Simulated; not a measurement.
Values are calculated unless marked as measured or tabulated.
Db, configuration [Rn] 5f14 6d3 7s2.

Level of theory: scalar-relativistic Kohn-Sham, LDA (Slater exchange, Perdew-Wang correlation), spin-polarised, spherical densities, point nucleus; open shells are filled with parallel spins first (spin-orbit coupling, left out, can overturn this in heavy ions) (a radial shooting solver on a logarithmic mesh with Libxc functionals).

Energy parts (hartree):
total: -39500.6734
kinetic: 50181.8621
electron-nucleus: -103451.9302
Hartree: 14355.0533
exchange-correlation: -585.6585

Orbitals (lengths in bohr, moments of r in powers of bohr):
orbital,occ.,eigenvalue (hartree),<r^2>,<r>
1s down,1,-5962.866,0.0001743,0.01100
1s up,1,-5962.866,0.0001743,0.01100
2s up,1,-1176.864,0.002560,0.04620
2s down,1,-1176.862,0.002560,0.04620
2p up,3,-918.5000,0.002516,0.04522
2p down,3,-918.4985,0.002516,0.04522
3s up,1,-309.2040,0.01653,0.1200
3s down,1,-309.2034,0.01653,0.1200
3p up,3,-239.6520,0.01902,0.1279
3p down,3,-239.6514,0.01902,0.1279
3d up,5,-192.2862,0.01607,0.1173
3d down,5,-192.2852,0.01607,0.1173
4s up,1,-84.75578,0.07442,0.2568
4s down,1,-84.75448,0.07442,0.2568
4p up,3,-62.22475,0.09139,0.2837
4p down,3,-62.22346,0.09138,0.2837
4d up,5,-44.18587,0.09854,0.2929
4d down,5,-44.18439,0.09854,0.2929
4f up,7,-26.53106,0.09112,0.2807
4f down,7,-26.52971,0.09112,0.2806
5s up,1,-20.34514,0.2953,0.5139
5s down,1,-20.34235,0.2953,0.5139
5p up,3,-12.99106,0.3898,0.5893
5p down,3,-12.98851,0.3898,0.5893
5d up,5,-6.64489,0.5168,0.6748
5d down,5,-6.64192,0.5164,0.6746
6s up,1,-3.11149,1.372,1.109
6s down,1,-3.09342,1.363,1.105
6p up,3,-1.37208,2.268,1.419
6p down,3,-1.33692,2.239,1.410
5f up,7,-0.86025,0.9767,0.9029
5f down,7,-0.85009,0.9627,0.8976
7s up,1,-0.25866,10.64,3.064
7s down,1,-0.21518,11.51,3.177
6d up,3,-0.13114,7.599,2.509
6d down,0,-0.08370,8.681,2.644

The highest occupied level is 6d up at -3.569 eV. The density falls to 0.001 e/bohr^3 at r = 4.87 bohr. Spin moment in Bohr magnetons: 3. Summed over all electrons, <r^2> = 86.16 bohr^2, which gives a Langevin (diamagnetic) susceptibility term of -68.2 x 10^-6 cm^3/mol. For comparison, the ionisation energy in NIST's Atomic Spectra Database is 6.8 eV (theoretical). In exact Kohn-Sham theory the highest level is minus the ionisation energy, but local and semilocal functionals leave it too shallow, through self-interaction and a potential that decays too fast; potentials with the right tail come closer.

The calculation behind this needed 3.1 s of wall time on one thread (processor not recorded).
